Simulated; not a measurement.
Reactions of CH₅BOSi (`B1CO[SiH2]1`).

Calculated with an electronic-structure code (gas phase, PBE0-D4/def2-TZVP geometries, no zero-point term in ΔE). CCSD(T)/CBS is the MP2 limit (def2-TZVPP, def2-QZVPP) plus CCSD(T) − MP2 in def2-TZVPP, frozen cores. This one scheme is used for every species, atoms too. No spin–orbit coupling; open shells (•) take unrestricted orbitals. Spin–orbit coupling would lower the free atoms: a little for B, C, O, Si. One conformer a species, not always the lowest.

Question: Order these by ΔE at CCSD(T)/CBS, lowest first. (An estimate is asked.)
A. `B1CO[SiH2]1` → `B[SiH]1CO1`
B. `B1CO[SiH2]1` + `O[SiH2]F` → `F[SiH2]B1CO[SiH2]1` + H₂O
C. `B1CO[SiH2]1` + `F[SiH2][SiH](F)S` → `F[SiH]1BCO1` + `F[SiH2][SiH2]S`
D. `B1CO[SiH2]1` → `B1OC[SiH2]1`
E. `B1CO[SiH2]1` + `FCOCCCl` → `Cl[SiH]1BCO1` + `CCOCF`
F. `B1CO[SiH2]1` → B• + C• + 5 H• + O• + Si•
G. `B1CO[SiH2]1` → `[SiH3]B1CO1`
H. `B1CO[SiH2]1` → `B[SiH2]C=O`

Answer: E (-42.0 kcal/mol), D (-13.9 kcal/mol), G (-6.3 kcal/mol), C (-4.2 kcal/mol), A (+16.2 kcal/mol), H (+25.0 kcal/mol), B (+29.0 kcal/mol), F (+767.5 kcal/mol).

Largest T1 diagnostic: 0.018, for `B[SiH]1CO1`.

Wall-clock times of runs on species here (3 to 12 atoms): CCSD(T)/def2-QZVPP single point, 1.4 s on 2 threads; PBE0-D4/def2-TZVP vibrational analysis (13 runs), 0.8 s to 3.5 min each on 2 to 4 threads. They ran on various AMD EPYC, Arm Neoverse and Intel Xeon processors (where recorded). Some hosts were shared with other jobs. The program was a development build.
